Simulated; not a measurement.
Two members of one family (Ti on a disiloxane), computed with an electronic-structure code in the gas phase. Binding counts from free atoms in the multiplicity of their measured ground term, without zero-point energy. Names give formal oxidation states. A dash marks a value that wasn't run or was left out as unsound. The structures are stationary points that may keep the symmetry of their start. Remarks come from the PBE and PBE0 runs and from stability tests at other levels; not every state was tested. HOMO above LUMO (over both spins in singlets and doublets, within one spin in higher multiplets; at PBE or PBE0), or a gap under 0.15 eV within one spin, warns that the state may not be the lowest or that an electron is smeared out.

First: (Me)2Ti(OSiH2)2O (singlet, charge 0, PBE-D4/def2-SVP geometry).

```xyz
18

Ti    0.3164    0.2186    0.6148
C     1.9212   -0.7180    1.5342
C    -0.2350    1.8734    1.7348
O    -1.0680   -0.9231    0.4378
Si   -1.8787   -1.5001   -0.9252
O    -1.1787   -0.8048   -2.2830
Si    0.0808    0.2686   -2.5598
O     0.7401    0.7018   -1.0697
H     2.7799   -0.0115    1.5683
H     1.6268   -0.9819    2.5738
H     2.2342   -1.6415    1.0031
H    -0.5518    1.5353    2.7467
H    -1.0653    2.4435    1.2686
H     0.6491    2.5407    1.8361
H    -1.7222   -2.9872   -1.0013
H    -3.3185   -1.0927   -0.8547
H    -0.4594    1.4902   -3.2379
H     1.1291   -0.4114   -3.3867
```

| level | HOMO (eV) | LUMO (eV) | gap (eV) | vertical IE (eV) | vertical triplet (eV) | binding per atom (eV) |
| --- | --- | --- | --- | --- | --- | --- |
| PBE-D4/def2-SVP | -6.20 | -2.71 | 3.50 | – | – | 4.22 |
| PBE-D4/def2-TZVP | -6.27 | -2.77 | 3.50 | 8.82 | 3.46 | – |
| r2SCAN-D4/def2-TZVP | -6.60 | -2.60 | 4.00 | – | 3.48 | – |
| PBE0-D4/def2-SVP | -7.72 | -1.65 | 6.07 | – | – | 4.08 |
| PBE0-D4/def2-TZVP | -7.71 | -1.61 | 6.10 | 9.41 | 3.35 | 4.09 |

Metal–donor distances: 2 × C 2.07 Å, 2 × O 1.80 Å.

Second: (OMe)2Ti(OSiH2)2O (singlet, charge 0, PBE-D4/def2-SVP geometry).

```xyz
20

Ti    0.156    0.215   -0.289
O     1.760   -0.372    0.193
C     2.743   -1.096    0.869
O     0.278    1.275   -1.723
C     1.119    1.870   -2.668
O    -0.974   -1.187   -0.590
Si   -2.381   -1.710    0.155
O    -2.742   -0.668    1.421
Si   -2.041    0.745    1.999
O    -0.663    1.069    1.103
H     3.740   -0.928    0.403
H     2.529   -2.189    0.837
H     2.804   -0.785    1.936
H     1.043    2.979   -2.614
H     0.830    1.560   -3.698
H     2.185    1.587   -2.507
H    -2.178   -3.089    0.711
H    -3.513   -1.684   -0.829
H    -3.023    1.870    1.850
H    -1.672    0.536    3.440
```

Q: Estimate how these quantities change from the first to the second (second minus first).

A: 
```tsv
level	Δ HOMO (eV)	Δ LUMO (eV)	Δ gap (eV)	Δ vertical IE (eV)	Δ vertical triplet (eV)	Δ binding per atom (eV)
PBE-D4/def2-SVP	-0.34	0.41	0.76	–	–	0.21
PBE-D4/def2-TZVP	-0.44	0.36	0.80	0.08	1.28	–
r2SCAN-D4/def2-TZVP	-0.46	0.26	0.72	–	1.37	–
PBE0-D4/def2-SVP	-0.35	0.22	0.57	–	–	0.18
PBE0-D4/def2-TZVP	-0.46	0.18	0.65	0.28	1.54	0.17
```

Metal–donor distances: 4 × O 1.77 to 1.83 Å. Remarks: gap within one spin near zero at PBE or PBE0 (+1 doublet), gap within one spin near zero at PBE or PBE0 (triplet).

Wall times with 18 to 20 atoms in the input: PBE-D4/def2-SVP single point (2 runs), 4.1 to 4.3 s each on 2 threads, plus one NVIDIA H100 GPU for one of the runs; PBE-D4/def2-TZVP single point (7 runs), 4.2 to 12 s each on one NVIDIA H100 GPU, with 2 threads; PBE0-D4/def2-SVP single point (2 runs), 4.9 to 7.5 s each on 2 threads, plus one NVIDIA H100 GPU for one of the runs; r2SCAN-D4/def2-TZVP single point (4 runs), 6.5 to 13 s each on one NVIDIA H100 GPU, with 2 threads; PBE0-D4/def2-TZVP single point (7 runs), 4.7 to 29 s each on one NVIDIA H100 GPU, with 2 threads; PBE-D4/def2-SVP relaxation (2 runs), 26 to 30 s each on one NVIDIA H100 GPU, with 2 threads. They ran on 2 threads of AMD EPYC 7R13, plus one NVIDIA H100 GPU for 22 of the runs. The times give a sense of scale, and aren't a controlled comparison. The hosts and some GPUs were shared with other jobs. The program was a development build.
